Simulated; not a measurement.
No2+, 100 electrons, occupied as [Rn] 5f14 (the NIST ground configuration). Method: non-relativistic Kohn-Sham, exchange-only PBE, spin-polarised, spherical densities, point nucleus; relativity is left out, which matters for an element this heavy; computed with a radial shooting solver on a logarithmic mesh with Libxc functionals.

Radial electron density D(r) = 4 pi r^2 rho(r):

r (bohr)   D(r) (e/bohr)
0.0008884          6.359
0.001194           10.80
0.001606           17.95
0.002159           28.99
0.002903           45.05
0.003903           66.48
0.005247           91.65
0.007055           115.6
0.009485           130.8
0.01265            132.0
0.01701            125.1
0.02287            129.8
0.03074            159.7
0.04133            190.7
0.05557            184.9
0.07471            168.3
0.1005             187.6
0.1351             179.7
0.1816             136.7
0.2441             147.6
0.3282             116.9
0.4413             56.73
0.5933             57.02
0.7977             44.27
1.072              22.18
1.442              12.18
1.939              5.408
2.606              1.339
3.504             0.1582
4.711           0.006885

D(r) has 5 maxima, at r = 0.0112, 0.0459, 0.113, 0.258, 0.617 bohr, and minima at 0.0187, 0.0741, 0.194, 0.490 bohr, inside which lie 1.90, 11.39, 31.41, 61.98 electrons.

The run behind this took 0.48 s of wall time on one thread (processor not recorded).
